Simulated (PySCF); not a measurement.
**Correlation energy of Rf⁸⁹⁺ (rutherfordium, charge +89)**

[Ne] 3s2 3p3, high-spin 4S determinant. Calculation: PySCF 2.14, in an even-tempered Gaussian basis (16 s from 36 bohr⁻², ratio 2.5; 13 p from 47 bohr⁻², ratio 2.5; 4 d from 180 bohr⁻², ratio 2.7; 4 f from 260 bohr⁻², ratio 2.7); the spin-free X2C one-electron Hamiltonian (Gaussian nucleus). Frozen: 1s2; 13 electrons correlated; the 18 highest virtual orbitals of each spin left out.

```tsv
level	correlation energy (mhartree)
CCSD	-625.44
(T)	-0.18
CCSD(T)	-625.62
```

Diagnostics: T1 = 5.1e-05, D1 = 0.0001, largest double amplitude 0.008.

Spin-orbit coupling is strong in this species (close to jj coupling), so the high-spin LS determinant is a model state, not a physical level.

Cost of the coupled-cluster step: of the order of 30 core-seconds, for 13 correlated electrons.

Iterations:

```
CC2 = 0
CCSD nocc = (np.int64(8), np.int64(5)), nmo = (84, 84)
frozen orbitals [[0, 85, 86, 87, 88, 89, 90, 91, 92, 93, 94, 95, 96, 97, 98, 99, 100, 101, 102], [0, 85, 86, 87, 88, 89, 90, 91, 92, 93, 94, 95, 96, 97, 98, 99, 100, 101, 102]]
max_cycle = 100
direct = 0
conv_tol = 1e-08
conv_tol_normt = 1e-06
diis_space = 8
diis_start_cycle = 0
Init t2, MP2 energy = -0.620857996534513
Init E_corr(UCCSD) = -0.620857996534513
cycle = 1  E_corr(UCCSD) = -0.62505274288505  dE = -0.00419474635  norm(t1,t2) = 0.00139878
cycle = 2  E_corr(UCCSD) = -0.62540865150048  dE = -0.000355908615  norm(t1,t2) = 0.000109356
cycle = 3  E_corr(UCCSD) = -0.625435793335373  dE = -2.71418349e-05  norm(t1,t2) = 8.89399e-06
cycle = 4  E_corr(UCCSD) = -0.625435745532139  dE = 4.78032339e-08  norm(t1,t2) = 1.24582e-07
cycle = 5  E_corr(UCCSD) = -0.625435745050618  dE = 4.81521711e-10  norm(t1,t2) = 8.91043e-10
UCCSD converged
E(UCCSD) = -27072.95654707569  E_corr = -0.6254357450506176
UCCSD(T) correction = -0.000177804145500245
```

At this charge the one-electron X2C treatment keeps the bare 1/r₁₂, with no two-electron picture change or Breit term. The effect here is smaller than on the frozen 1s shell; and a scalar Hamiltonian misses the large spin-orbit splitting of the p shells, which matters for ns² → np² pairs.

Spin-orbit coupling is strong in this species, so the high-spin LS determinant is a model state.
